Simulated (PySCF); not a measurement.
Geometry (Å), X unknown:
| atom | x | y | z |
| --- | --- | --- | --- |
| X1 | -0.08 | -0.01 | -0.70 |
| P2 | 0.26 | -0.03 | 1.70 |
| H3 | 0.72 | 1.14 | 2.38 |
| H4 | 1.18 | -0.92 | 2.30 |
| H5 | -0.82 | -0.30 | 2.59 |
| C6 | 1.72 | 0.01 | -1.50 |
| O7 | 2.75 | 0.03 | -1.99 |
| C8 | -1.11 | 1.64 | -1.07 |
| O9 | -1.71 | 2.58 | -1.30 |
| C10 | -1.11 | -1.65 | -1.09 |
| O11 | -1.72 | -2.58 | -1.32 |

Total charge 0, multiplicity 1, PBE0-D3(BJ)/def2-SVP geometry.

GIAO shieldings of the other atoms, PBE0, x2c-TZVPall-2c with free s on X and pcSseg-1 elsewhere, two-component X2C with screened spin–orbit coupling, gas phase (PySCF).

| atoms | spin-free (ppm) | with spin–orbit (ppm) |
| --- | --- | --- |
| O7/O9/O11 | -88.8 | -87.6 |
| C6/C8/C10 | -21.2 | -16.7 |
| H3/H4/H5 | 28.08 | 28.34 |

The difference holds spin–orbit coupling.

Problem. What is X, and roughly what is its own shielding with spin–orbit coupling?

Solution. X is palladium (Pd); σ = 1251 ppm at X1. The compound is `[O+]#[C-]->[Pd](<-[PH3])(<-[C-]#[O+])<-[C-]#[O+]`, C3H3O3PPd.

Cost: of two timed runs behind this (inputs of 11 atoms), the shorter took 82 s of wall time and the longer 5.1 min, on one thread of Intel Xeon Platinum 8488C. The hosts were shared, so the times are rough.
